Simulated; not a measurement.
Species: He+. Configuration: 1s1 (the NIST ground configuration).

Method: non-relativistic Kohn-Sham, LB94 model potential, spin-polarised, spherical densities, point nucleus; open shells are filled with parallel spins first; computed with a radial shooting solver on a logarithmic mesh with Libxc functionals.

Energy parts (eV):
part                energy
kinetic             53.045
electron-nucleus  -107.455
Hartree             16.739
(The LB94 potential has no energy functional, so no total or exchange-correlation energy is given.)

Orbitals (lengths in bohr, moments of r in powers of bohr; <r^-3> diverges for s and p1/2):
orbital  occ.  eigenvalue (eV)  <1/r>  <r^-3>
1s up       1         -50.6100  1.974       -

The highest occupied level is 1s up at -50.610 eV. The electron density at the nucleus is 2.494 e/bohr^3.

The calculation behind this took 0.03 s of wall time on one thread (processor not recorded).
